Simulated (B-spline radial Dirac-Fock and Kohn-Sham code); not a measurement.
**Compton profile of Md⁹²⁺**

System: mendelevium as Md⁹²⁺, configuration [He] 2s2 2p5.

Input of the calculation (task.json; shells as n, l, electrons):

```json
{"items": [{
  "Z": 101,
  "q": 92,
  "cfg": [[1, 0, 2], [2, 0, 2], [2, 1, 5]],
  "A": 258,
  "rrms": 5.8921,
  "do": ["scatter"],
  "s": [0.0, 0.05, 0.1, 0.15, 0.2, 0.25, 0.3, 0.35, 0.4, 0.45, 0.5, 0.6, 0.7, 0.8, 0.9, 1.0, 1.1, 1.2, 1.4, 1.6, 1.8, 2.0, 2.5, 3.0, 3.5, 4.0, 5.0, 6.0],
  "pz": [0, 0.1, 0.15, 0.22, 0.32, 0.46, 0.68, 1.0, 1.5, 2.2, 3.2, 4.6, 6.8, 10.0, 15.0, 21.0, 32.0, 46.0, 68.0, 100.0, 150.0],
  "hv_scatter": [5000, 10000, 17479.3, 50000, 100000, 200000, 500000, 1000000]
}]}
```

Launch: `python xray_run.py task.json out`

Level of theory: the impulse approximation on configuration-average Dirac-Fock orbitals; a B-spline atomic structure program. pz is in atomic units of momentum; subshell profiles are per electron, for a selection of subshells; open shells are spread over both j values by their weights.

```csv
pz,J total,J 1s1/2,J 2s1/2,J 2p1/2,J 2p3/2
0,0.1198,0.00634,0.0225,0.0107,0.0133
2.2,0.1193,0.00633,0.0223,0.0107,0.0133
3.2,0.1187,0.00633,0.0220,0.0107,0.0133
4.6,0.1177,0.00631,0.0215,0.0107,0.0133
6.8,0.1152,0.00628,0.0204,0.0107,0.0132
10,0.1101,0.00621,0.0182,0.0106,0.0131
15,0.09912,0.00605,0.0141,0.0103,0.0125
21,0.08292,0.00580,0.00913,0.00963,0.0111
32,0.05367,0.00518,0.00317,0.00742,0.00738
46,0.02897,0.00427,0.000812,0.00441,0.00344
68,0.01257,0.00291,0.000543,0.00165,0.000873
100,0.005094,0.00156,0.000402,0.000424,0.000137
150,0.001725,0.000612,0.000161,8.05e-05,1.39e-05
```

J(0) = 0.1198. The 2s1/2 subshell gives the largest part, 38 %.

Mean momentum ⟨p⟩ by subshell (a.u.): 1s1/2 135, 2s1/2 48.9, 2p1/2 62.6, 2p3/2 47.3.
